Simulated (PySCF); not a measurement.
PySCF input for C₈H₉N₃O₂, SMILES COc1nnc(-c2cccn2C)o1, PBE0/def2-SVP. The structure is a stationary point at PBE0-D3(BJ)/def2-SVP. The structure was generated by enumeration, and PubChem lists no compound with its InChIKey, so it may never have been made. Other conformers were not sampled.

```python
import numpy as np
from pyscf import gto, scf, dft, lo
from pyscf.data import radii
from pyscf.prop.polarizability import rks as pol

mol = gto.M(
    atom='''
    C     1.34677461    3.71510636    0.00000000
    O    -0.04702628    3.47001944   -0.00000000
    C    -0.45515221    2.22387961    0.00000000
    N    -1.67338310    1.80325974    0.00000000
    N    -1.59056415    0.42984873    0.00000000
    C    -0.33318065    0.11474527    0.00000000
    C     0.31335737   -1.16738224   -0.00000000
    C     1.67425702   -1.45526839    0.00000000
    C     1.80118312   -2.85958439    0.00000000
    C     0.51920589   -3.37995436   -0.00000000
    N    -0.37845325   -2.35615968    0.00000000
    C    -1.81531596   -2.51000917   -0.00000000
    O     0.45640675    1.22973672   -0.00000000
    H     1.82508176    3.29149750    0.89656914
    H     1.82508176    3.29149750   -0.89656913
    H     1.46235520    4.80467770    0.00000000
    H     2.47114701   -0.71521831   -0.00000000
    H     2.72385877   -3.43538149    0.00000000
    H     0.17580150   -4.41246071   -0.00000001
    H    -2.04871151   -3.58194094    0.00000000
    H    -2.25981498   -2.03427913    0.88444615
    H    -2.25981498   -2.03427913   -0.88444615
    ''',
    basis='def2-SVP',
    charge=0,
    spin=0,
    symmetry=True,
    max_memory=1600,
    verbose=4,
)
mf = dft.RKS(mol, xc='pbe0').density_fit(auxbasis='def2-universal-jkfit')
mf.grids.level = 3
mf.conv_tol = 1e-10
mf.max_cycle = 100
mf.kernel()
mf.analyze()

dm = mf.make_rdm1()
dma, dmb = (dm[0], dm[1]) if dm.ndim == 3 else (dm / 2, dm / 2)
S, Zs, sl = mol.intor('int1e_ovlp'), mol.atom_charges(), mol.aoslice_by_atom()[:, 2:]
def atom_sum(d, blocks=sl):
    return np.array([d[p0:p1].sum() for p0, p1 in blocks])
pop = {'Mulliken': (atom_sum(np.diag(dma @ S)), atom_sum(np.diag(dmb @ S)))}
for name, c in (('lowdin', lo.orth_ao(mol, 'lowdin', pre_orth_ao=None)), ('meta_lowdin', lo.orth_ao(mol, 'meta_lowdin'))):
    c = S @ c
    pop[name] = (atom_sum(np.diag(c.T @ dma @ c)), atom_sum(np.diag(c.T @ dmb @ c)))
orbo = mf.mo_coeff[:, mf.mo_occ > 0]
c = S @ lo.vec_lowdin(lo.iao.iao(mol, orbo), S)
ref = lo.iao.reference_mol(mol).aoslice_by_atom()[:, 2:]
pop['IAO'] = (atom_sum(np.diag(c.T @ dma @ c), ref), atom_sum(np.diag(c.T @ dmb @ c), ref))
for name, (a, b) in pop.items():
    print(name, 'charges', (Zs - a - b).round(4), 'spin', (a - b).round(4))
PS, RS = (dma + dmb) @ S, (dma - dmb) @ S
mayer = np.array([[(PS[a:b, c:d] * PS[c:d, a:b].T + RS[a:b, c:d] * RS[c:d, a:b].T).sum() for c, d in sl] for a, b in sl])
c = S @ lo.orth_ao(mol, 'lowdin', pre_orth_ao=None)
wa, wb = c.T @ dma @ c, c.T @ dmb @ c
wiberg = np.array([[2 * (wa[a:b, e:f]**2 + wb[a:b, e:f]**2).sum() for e, f in sl] for a, b in sl])
for i in range(mol.natm):
    for j in range(i):
        if max(mayer[i, j], wiberg[i, j]) > 0.1:
            print(f'bond order {mol.atom_symbol(j)}{j + 1}-{mol.atom_symbol(i)}{i + 1}: Mayer {mayer[i, j]:.3f}, Wiberg (Lowdin) {wiberg[i, j]:.3f}')
# multipoles about the centre of nuclear charge
Zn = np.array([gto.charge(mol.atom_pure_symbol(i)) for i in range(mol.natm)])
O = Zn @ mol.atom_coords() / Zn.sum()
R = mol.atom_coords() - O
with mol.with_common_orig(O):
    r, rr = mol.intor('int1e_r'), mol.intor('int1e_rr').reshape(3, 3, mol.nao, mol.nao)
dip = (Zs @ R - np.einsum('xij,ij->x', r, dma + dmb)) * 2.541746473
q2 = np.einsum('a,ax,ay->xy', Zs, R, R) - np.einsum('xyij,ij->xy', rr, dma + dmb)
quad = (1.5 * q2 - 0.5 * np.trace(q2) * np.eye(3)) * 1.3450342
print('dipole / D', dip.round(4), 'traceless quadrupole (Buckingham) / D A', quad.round(4))
# charges fitted to the electrostatic potential on shells of 1.4 to 2.0 van der Waals radii
rv = radii.VDW[Zn]
leb = dft.LebedevGrid.MakeAngularGrid(50)[:, :3]
pts = np.vstack([p for s in (1.4, 1.6, 1.8, 2.0) for i in range(mol.natm) for p in [mol.atom_coord(i) + s * rv[i] * leb]
                 for p in [p[(np.linalg.norm(p[:, None] - mol.atom_coords(), axis=2) >= s * rv - 1e-6).all(1)]]])
A = 1 / np.linalg.norm(pts[:, None] - mol.atom_coords(), axis=2)
V = A @ Zs - np.hstack([np.einsum('gij,ij->g', mol.intor('int1e_grids', grids=p), dma + dmb) for p in np.array_split(pts, 40)])
n = mol.natm
esp = np.linalg.solve(np.block([[A.T @ A, np.ones((n, 1))], [np.ones((1, n)), np.zeros((1, 1))]]), np.r_[A.T @ V, mol.charge])[:n]
print('ESP charges', esp.round(4))
p = pol.Polarizability(mf)
p.max_cycle_cphf = 60
try:
    alpha = p.polarizability()
except RuntimeError as err:
    print('polarisability failed:', err)
```

Log of the run:

```
[...]
 ** Mulliken pop on meta-lowdin orthogonal AOs  **
 ** Mulliken pop  **
pop of  0 C 1s            1.99986
pop of  0 C 2s            1.01048
pop of  0 C 3s            0.00536
pop of  0 C 2px           0.75790
pop of  0 C 2py           1.13990
pop of  0 C 2pz           1.14213
pop of  0 C 3px           0.00926
pop of  0 C 3py           0.00550
pop of  0 C 3pz           0.00568
pop of  0 C 3dxy          0.00119
pop of  0 C 3dyz          0.00086
pop of  0 C 3dz^2         0.00172
pop of  0 C 3dxz          0.00205
pop of  0 C 3dx2-y2       0.00275
pop of  1 O 1s            1.99992
pop of  1 O 2s            1.54622
pop of  1 O 3s            0.00441
pop of  1 O 2px           1.43340
pop of  1 O 2py           1.48795
pop of  1 O 2pz           1.80595
pop of  1 O 3px           0.00515
pop of  1 O 3py           0.00440
pop of  1 O 3pz           0.00280
pop of  1 O 3dxy          0.00131
pop of  1 O 3dyz          0.00124
pop of  1 O 3dz^2         0.00165
pop of  1 O 3dxz          0.00046
pop of  1 O 3dx2-y2       0.00297
pop of  2 C 1s            1.99986
pop of  2 C 2s            0.84483
pop of  2 C 3s            0.01255
pop of  2 C 2px           0.86851
pop of  2 C 2py           0.77127
pop of  2 C 2pz           1.00248
pop of  2 C 3px           0.01796
pop of  2 C 3py           0.01380
pop of  2 C 3pz           0.00175
pop of  2 C 3dxy          0.00573
pop of  2 C 3dyz          0.00400
pop of  2 C 3dz^2         0.00190
pop of  2 C 3dxz          0.00343
pop of  2 C 3dx2-y2       0.00441
pop of  3 N 1s            1.99990
pop of  3 N 2s            1.43633
pop of  3 N 3s            0.01091
pop of  3 N 2px           1.44299
pop of  3 N 2py           1.07554
pop of  3 N 2pz           1.24882
pop of  3 N 3px           0.00494
pop of  3 N 3py           0.00907
pop of  3 N 3pz           0.00229
pop of  3 N 3dxy          0.00310
pop of  3 N 3dyz          0.00105
pop of  3 N 3dz^2         0.00258
pop of  3 N 3dxz          0.00250
pop of  3 N 3dx2-y2       0.00384
pop of  4 N 1s            1.99990
pop of  4 N 2s            1.43445
pop of  4 N 3s            0.01044
pop of  4 N 2px           1.40861
pop of  4 N 2py           1.13676
pop of  4 N 2pz           1.20709
pop of  4 N 3px           0.00571
pop of  4 N 3py           0.00745
pop of  4 N 3pz           0.00211
pop of  4 N 3dxy          0.00250
pop of  4 N 3dyz          0.00128
pop of  4 N 3dz^2         0.00242
pop of  4 N 3dxz          0.00212
pop of  4 N 3dx2-y2       0.00394
pop of  5 C 1s            1.99986
pop of  5 C 2s            0.90214
pop of  5 C 3s            0.01042
pop of  5 C 2px           0.87963
pop of  5 C 2py           0.88737
pop of  5 C 2pz           1.03439
pop of  5 C 3px           0.01516
pop of  5 C 3py           0.00713
pop of  5 C 3pz           0.00144
pop of  5 C 3dxy          0.00426
pop of  5 C 3dyz          0.00198
pop of  5 C 3dz^2         0.00177
pop of  5 C 3dxz          0.00270
pop of  5 C 3dx2-y2       0.00261
pop of  6 C 1s            1.99986
pop of  6 C 2s            0.91278
pop of  6 C 3s            0.00688
pop of  6 C 2px           1.00397
pop of  6 C 2py           0.91468
pop of  6 C 2pz           1.13719
pop of  6 C 3px           0.00625
pop of  6 C 3py           0.00615
pop of  6 C 3pz           0.00352
pop of  6 C 3dxy          0.00193
pop of  6 C 3dyz          0.00127
pop of  6 C 3dz^2         0.00159
pop of  6 C 3dxz          0.00139
pop of  6 C 3dx2-y2       0.00102
pop of  7 C 1s            1.99987
pop of  7 C 2s            0.96849
pop of  7 C 3s            0.00501
pop of  7 C 2px           1.04186
pop of  7 C 2py           1.05210
pop of  7 C 2pz           1.07336
pop of  7 C 3px           0.00645
pop of  7 C 3py           0.00649
pop of  7 C 3pz           0.00331
pop of  7 C 3dxy          0.00092
pop of  7 C 3dyz          0.00071
pop of  7 C 3dz^2         0.00140
pop of  7 C 3dxz          0.00070
pop of  7 C 3dx2-y2       0.00133
pop of  8 C 1s            1.99987
pop of  8 C 2s            0.96409
pop of  8 C 3s            0.00486
pop of  8 C 2px           1.06402
pop of  8 C 2py           1.03027
pop of  8 C 2pz           1.08963
pop of  8 C 3px           0.00619
pop of  8 C 3py           0.00637
pop of  8 C 3pz           0.00287
pop of  8 C 3dxy          0.00110
pop of  8 C 3dyz          0.00070
pop of  8 C 3dz^2         0.00140
pop of  8 C 3dxz          0.00065
pop of  8 C 3dx2-y2       0.00119
pop of  9 C 1s            1.99987
pop of  9 C 2s            0.96787
pop of  9 C 3s            0.00561
pop of  9 C 2px           0.97503
pop of  9 C 2py           1.00381
pop of  9 C 2pz           1.09175
pop of  9 C 3px           0.00735
pop of  9 C 3py           0.00700
pop of  9 C 3pz           0.00422
pop of  9 C 3dxy          0.00231
pop of  9 C 3dyz          0.00096
pop of  9 C 3dz^2         0.00151
pop of  9 C 3dxz          0.00145
pop of  9 C 3dx2-y2       0.00096
pop of  10 N 1s           1.99989
pop of  10 N 2s           1.15845
pop of  10 N 3s           0.00344
pop of  10 N 2px          1.16888
pop of  10 N 2py          1.17546
pop of  10 N 2pz          1.49329
pop of  10 N 3px          0.00184
pop of  10 N 3py          0.00272
pop of  10 N 3pz          0.00486
pop of  10 N 3dxy         0.00140
pop of  10 N 3dyz         0.00102
pop of  10 N 3dz^2        0.00143
pop of  10 N 3dxz         0.00067
pop of  10 N 3dx2-y2      0.00082
pop of  11 C 1s           1.99986
pop of  11 C 2s           1.00981
pop of  11 C 3s           0.00450
pop of  11 C 2px          0.87149
pop of  11 C 2py          1.13508
pop of  11 C 2pz          1.15279
pop of  11 C 3px          0.00687
pop of  11 C 3py          0.00556
pop of  11 C 3pz          0.00398
pop of  11 C 3dxy         0.00031
pop of  11 C 3dyz         0.00087
pop of  11 C 3dz^2        0.00163
pop of  11 C 3dxz         0.00144
pop of  11 C 3dx2-y2      0.00221
pop of  12 O 1s           1.99993
pop of  12 O 2s           1.58650
pop of  12 O 3s           0.00423
pop of  12 O 2px          1.67244
pop of  12 O 2py          1.29556
pop of  12 O 2pz          1.71145
pop of  12 O 3px          0.00184
pop of  12 O 3py          0.00618
pop of  12 O 3pz          0.00141
pop of  12 O 3dxy         0.00294
pop of  12 O 3dyz         0.00038
pop of  12 O 3dz^2        0.00187
pop of  12 O 3dxz         0.00167
pop of  12 O 3dx2-y2      0.00122
pop of  13 H 1s           0.87958
pop of  13 H 2s           0.00960
pop of  13 H 2px          0.00039
pop of  13 H 2py          0.00027
pop of  13 H 2pz          0.00088
pop of  14 H 1s           0.87958
pop of  14 H 2s           0.00960
pop of  14 H 2px          0.00039
pop of  14 H 2py          0.00027
pop of  14 H 2pz          0.00088
pop of  15 H 1s           0.86026
pop of  15 H 2s           0.01031
pop of  15 H 2px          0.00012
pop of  15 H 2py          0.00130
pop of  15 H 2pz          0.00004
pop of  16 H 1s           0.87332
pop of  16 H 2s           0.00886
pop of  16 H 2px          0.00076
pop of  16 H 2py          0.00067
pop of  16 H 2pz          0.00032
pop of  17 H 1s           0.87516
pop of  17 H 2s           0.00848
pop of  17 H 2px          0.00097
pop of  17 H 2py          0.00039
pop of  17 H 2pz          0.00032
pop of  18 H 1s           0.87394
pop of  18 H 2s           0.00886
pop of  18 H 2px          0.00019
pop of  18 H 2py          0.00137
pop of  18 H 2pz          0.00043
pop of  19 H 1s           0.87998
pop of  19 H 2s           0.00798
pop of  19 H 2px          0.00024
pop of  19 H 2py          0.00110
pop of  19 H 2pz          0.00010
pop of  20 H 1s           0.86180
pop of  20 H 2s           0.01023
pop of  20 H 2px          0.00035
pop of  20 H 2py          0.00048
pop of  20 H 2pz          0.00070
pop of  21 H 1s           0.86180
pop of  21 H 2s           0.01023
pop of  21 H 2px          0.00035
pop of  21 H 2py          0.00048
pop of  21 H 2pz          0.00070
 [note: PySCF takes these on meta-Lowdin orbitals]
 ** Mulliken atomic charges  **
charge of    0C =     -0.08466
charge of    1O =     -0.29781
charge of    2C =      0.44751
charge of    3N =     -0.24385
charge of    4N =     -0.22477
charge of    5C =      0.24916
charge of    6C =      0.00155
charge of    7C =     -0.16198
charge of    8C =     -0.17321
charge of    9C =     -0.06971
charge of   10N =     -0.01417
charge of   11C =     -0.19641
charge of   12O =     -0.28762
charge of   13H =      0.10928
charge of   14H =      0.10928
charge of   15H =      0.12796
charge of   16H =      0.11607
charge of   17H =      0.11468
charge of   18H =      0.11521
charge of   19H =      0.11060
charge of   20H =      0.12644
charge of   21H =      0.12644
Dipole moment(X, Y, Z, Debye):  3.20905, -0.94964,  0.00000
Mulliken charges [ 0.1131 -0.3031  0.3285 -0.1401 -0.1766  0.1797  0.041  -0.0488 -0.061
  0.0777 -0.2951  0.0986 -0.2747  0.0606  0.0606  0.0747  0.0107  0.0197
  0.0356  0.0499  0.0744  0.0744] spin [0. 0. 0. 0. 0. 0. 0. 0. 0. 0. 0. 0. 0. 0. 0. 0. 0. 0. 0. 0. 0. 0.]
lowdin charges [ 0.0763 -0.064   0.056  -0.128  -0.1051  0.0192 -0.058  -0.064  -0.0889
 -0.0108  0.0611  0.0294 -0.024   0.0273  0.0273  0.0385  0.0322  0.0329
  0.0277  0.0336  0.0407  0.0407] spin [0. 0. 0. 0. 0. 0. 0. 0. 0. 0. 0. 0. 0. 0. 0. 0. 0. 0. 0. 0. 0. 0.]
meta_lowdin charges [-0.0847 -0.2978  0.4475 -0.2439 -0.2248  0.2492  0.0015 -0.162  -0.1732
 -0.0697 -0.0142 -0.1964 -0.2876  0.1093  0.1093  0.128   0.1161  0.1147
  0.1152  0.1106  0.1264  0.1264] spin [0. 0. 0. 0. 0. 0. 0. 0. 0. 0. 0. 0. 0. 0. 0. 0. 0. 0. 0. 0. 0. 0.]
IAO charges [-0.1996 -0.2899  0.4659 -0.2608 -0.2404  0.2616  0.0048 -0.1993 -0.2131
 -0.0931 -0.0404 -0.2992 -0.2892  0.1447  0.1447  0.1673  0.154   0.1525
  0.152   0.1474  0.165   0.165 ] spin [0. 0. 0. 0. 0. 0. 0. 0. 0. 0. 0. 0. 0. 0. 0. 0. 0. 0. 0. 0. 0. 0.]
bond order C1-O2: Mayer 0.906, Wiberg (Lowdin) 1.091
bond order O2-C3: Mayer 1.201, Wiberg (Lowdin) 1.394
bond order O2-N4: Mayer 0.051, Wiberg (Lowdin) 0.119
bond order C3-N4: Mayer 1.690, Wiberg (Lowdin) 1.846
bond order C3-N5: Mayer 0.010, Wiberg (Lowdin) 0.132
bond order N4-N5: Mayer 1.106, Wiberg (Lowdin) 1.306
bond order C3-C6: Mayer 0.036, Wiberg (Lowdin) 0.150
bond order N4-C6: Mayer 0.041, Wiberg (Lowdin) 0.137
bond order N5-C6: Mayer 1.687, Wiberg (Lowdin) 1.825
bond order C6-C7: Mayer 1.078, Wiberg (Lowdin) 1.154
bond order C7-C8: Mayer 1.441, Wiberg (Lowdin) 1.445
bond order C7-C9: Mayer 0.027, Wiberg (Lowdin) 0.116
bond order C8-C9: Mayer 1.335, Wiberg (Lowdin) 1.389
bond order C7-C10: Mayer 0.085, Wiberg (Lowdin) 0.176
bond order C8-C10: Mayer -0.019, Wiberg (Lowdin) 0.108
bond order C9-C10: Mayer 1.450, Wiberg (Lowdin) 1.531
bond order C7-N11: Mayer 1.184, Wiberg (Lowdin) 1.231
bond order C8-N11: Mayer 0.049, Wiberg (Lowdin) 0.137
bond order C9-N11: Mayer 0.043, Wiberg (Lowdin) 0.132
bond order C10-N11: Mayer 1.215, Wiberg (Lowdin) 1.315
bond order N11-C12: Mayer 0.949, Wiberg (Lowdin) 1.045
bond order C3-O13: Mayer 1.078, Wiberg (Lowdin) 1.276
bond order N4-O13: Mayer 0.028, Wiberg (Lowdin) 0.120
bond order N5-O13: Mayer 0.017, Wiberg (Lowdin) 0.123
bond order C6-O13: Mayer 1.116, Wiberg (Lowdin) 1.218
bond order C1-H14: Mayer 0.971, Wiberg (Lowdin) 0.966
bond order C1-H15: Mayer 0.971, Wiberg (Lowdin) 0.966
bond order C1-H16: Mayer 0.979, Wiberg (Lowdin) 0.968
bond order C8-H17: Mayer 1.003, Wiberg (Lowdin) 0.942
bond order C9-H18: Mayer 0.998, Wiberg (Lowdin) 0.943
bond order C10-H19: Mayer 0.982, Wiberg (Lowdin) 0.948
bond order C12-H20: Mayer 0.966, Wiberg (Lowdin) 0.957
bond order C12-H21: Mayer 0.965, Wiberg (Lowdin) 0.954
bond order C12-H22: Mayer 0.965, Wiberg (Lowdin) 0.954
dipole / D [ 3.209  -0.9496  0.    ] traceless quadrupole (Buckingham) / D A [[-7.8147 23.5099  0.    ]
 [23.5099 15.1896  0.    ]
 [ 0.      0.     -7.3748]]
ESP charges [-0.0681 -0.4116  0.9258 -0.5842 -0.228   0.5649 -0.383  -0.1299 -0.2275
 -0.286   0.3929 -0.3934 -0.3765  0.0858  0.0858  0.133   0.15    0.1746
  0.1832  0.1464  0.1229  0.1229]
Isotropic polarizability 110.780491152
Polarizability anisotropy 88.9186506558
```

The run converged.
